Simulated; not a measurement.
Consider the ligand exchange at the Si–C bond: `N#C[SiH2][GaH2]` + NH₃ → `N[SiH2][GaH2]` + `C#N`.

Gas-phase electronic energies from the program, PBE0-D4/def2-TZVP geometries. CCSD(T)/CBS is the MP2 limit (def2-TZVPP, def2-QZVPP) plus CCSD(T) − MP2 in def2-TZVPP, frozen cores. This one scheme is used for every species. Functionals use def2-TZVPP. For Ga outer-core shells are correlated without core-valence functions, which leaves a few kJ/mol of doubt a bond. Scalar relativity is left out up to krypton. One conformer a species, not always the lowest.

`N#C[SiH2][GaH2]`:

Cartesian coordinates in Å:
```
N 2.228 -1.040 -1.711
C 1.516 -0.326 -1.153
Si 0.328 0.751 -0.228
Ga -1.294 -0.597 0.963
H -0.299 1.634 -1.246
H 1.156 1.586 0.679
H -2.385 0.150 1.807
H -1.250 -2.159 0.889
```

NH₃:

```xyz
4

N    -0.110   -0.059    0.253
H     0.094    0.928    0.153
H     0.756   -0.559    0.094
H    -0.740   -0.310   -0.499
```

`N[SiH2][GaH2]`:

Z-matrix (Å, degrees):
```
Si
Ga 1 2.410
N 1 1.728 2 109.2
H 1 1.502 2 108.3 3 -126.1
H 1 1.491 2 111.5 3 119.0
H 2 1.578 1 121.0 3 17.9
H 2 1.574 1 121.9 3 -163.1
H 3 1.008 1 120.3 2 177.5
H 3 1.007 1 119.3 2 -39.4
```

`C#N`:

Cartesian coordinates in Å:
```
C -0.019 0.006 -0.016
N 0.841 -0.238 0.700
H -0.822 0.233 -0.684
```

**Question.** Is it downhill or uphill in electronic energy at CCSD(T)/CBS, and by how much? (Best estimate.)

**Answer.** Computed: Uphill: ΔE = +1.7 kcal/mol.

**Question.** What do these levels give: BLYP-D4, r2SCAN-D4, r2SCANh-D4, ωB97X-V, CAM-B3LYP, RPA@PBE/def2-TZVPP, MP2/def2-SVP, CCSD/def2-SVP, HF/def2-TZVPP, HF/def2-QZVPP, SCS-MP2/def2-QZVPP, CCSD/CBS(def2)? (An estimate is asked.)

**Answer.** Computed: BLYP-D4 2.2, r2SCAN-D4 2.4, r2SCANh-D4 2.2, ωB97X-V 1.6, CAM-B3LYP 1.1, RPA@PBE/def2-TZVPP 2.2, MP2/def2-SVP 2.2, CCSD/def2-SVP 2.1, HF/def2-TZVPP 1.2, HF/def2-QZVPP 1.2, SCS-MP2/def2-QZVPP 1.7, CCSD/CBS(def2) 1.3 kcal/mol.

**Question.** What do rigid-rotor, harmonic-oscillator terms from PBE0-D4/def2-TZVP frequencies (298.15 K, 1 bar) make of the CCSD(T)/CBS value? (An estimate is asked.)

**Answer.** The program gave: ΔZPE = -0.3 kcal/mol, ΔH = +1.0 kcal/mol, ΔS = -9 J/(mol·K), ΔG = +1.6 kcal/mol. Modes under 50 cm⁻¹ make the entropy rough.

Largest T1 diagnostic among the species: 0.014.

Leaving LDA and LC-ωPBE aside and taking each functional with its dispersion term where it has one, the values, not all of them listed here, spread over 1.9 kcal/mol, from CAM-B3LYP-D4 to PBE-D4. LDA lies −1.6 kcal/mol from PBE without D4. In def2-TZVPP, CCSD(T) changes the Hartree–Fock value by +0.9 kcal/mol (the triples alone add +0.4 kcal/mol) and MP2 changes it by +0.9 kcal/mol.

Wall times of runs on species here (3 to 9 atoms): BLYP-D4/def2-TZVPP single point (4 runs), 0.3 to 3.3 s each; CCSD(T)/def2-SVP single point (4 runs), 0.25 to 6.5 s each; B3LYP-D4/def2-TZVPP single point (4 runs), 0.35 to 7 s each; r2SCANh-D4/def2-TZVPP single point (4 runs), 0.65 to 8 s each; MP2/def2-QZVPP single point (2 runs), 19 to 29 s each; PBE0-D4/def2-TZVP vibrational analysis (4 runs), 3.6 s to 2.8 min each. They ran on 2 threads of various AMD EPYC and Arm Neoverse processors (where recorded). Some hosts were shared, so the times are rough. The program was a development build.
